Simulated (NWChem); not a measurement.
Isomers of C₃H₂N₂O, each optimised at PBE0/def2-SVP with NWChem, gas phase unless a solvent is named. Flexible species stand in one conformer each, which need not be the lowest.  Relative energies count from the lowest isomer at each level and are electronic, without zero-point energy, on those geometries.

A: C(/N=C/C#N)=O
B: O=C1N=CN=C1
C: N#C/N=C/C=O
D: O=C1N=CC=N1

```tsv
quantity	A	B	C	D
relative energy, Hartree-Fock/def2-TZVP (kcal/mol)	2.3	…	9.0	0.0
highest harmonic frequency (cm⁻¹), PBE0/def2-SVP	3097	…	3126	3220
SMD solvation free energy in water, PBE0/def2-SVP (kcal/mol)	-5.9	…	-4.5	-11.6
```

Task: Some entries are withheld; supply them.

Result: 
- relative energy, Hartree-Fock/def2-TZVP (kcal/mol), B: 1.5
- highest harmonic frequency (cm⁻¹), PBE0/def2-SVP, B: 3237
- SMD solvation free energy in water, PBE0/def2-SVP (kcal/mol), B: -9.3
